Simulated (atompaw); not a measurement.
Pseudopotential generation for platinum (Pt): PAW (atompaw), PBEsol, scalar-relativistic.

| Item | Value |
| --- | --- |
| Element | platinum |
| Generator | atompaw 4.2.0.5 |
| Type | PAW |
| Functional | PBEsol |
| Relativity | scalar-relativistic |
| Frozen core | [Kr] 4d10 4f14 5s2 |
| Valence charge | 16 |
| Reference configuration | 5p6 5d8 6s0 6p0 (charge +2) |
| Partial waves | 6s (bound, empty): rc 2.55 bohr; 6s channel at 2.45 Ry: rc 2.55 bohr; 5p (bound): rc 1.35 bohr; 6p (bound, empty): rc 2.55 bohr; 5d (bound): rc 2.55 bohr; 5d channel at 0.35 Ry: rc 0.50 bohr |
| Local potential | troulliermartins scheme with l = 3 at 0 Ry, radius 2.05 bohr |
| Core correction | smooth core density matched at 1.65 bohr |
| Augmentation charge | besselshape compensation charge, radius 2.10 bohr; PAW radius 2.55 bohr; waves and projectors: custom polynom2 7 10 vanderbiltortho |

All-electron outer shells of the reference configuration (PBEsol, scalar-relativistic, ld1.x):

```
shell  level (eV)  outermost node (bohr)  outermost maximum (bohr)
   4f      -91.16                      –                      0.38
   5p      -76.87                   0.53                      0.98
   5d      -25.91                   0.57                      1.24
   6s      -22.13                   1.13                      2.18
   6p      -14.23                   1.33                      2.73
```

Q: Does the generator finish with these settings?

A: No. atompaw 4.2.0.5 stopped with "atompaw: The overlap operator has at least one negative eigenvalue!": the overlap operator built from these waves and projectors is not positive definite.

The atompaw run behind this lasted 5.5 s of wall time on one thread (processor not recorded).
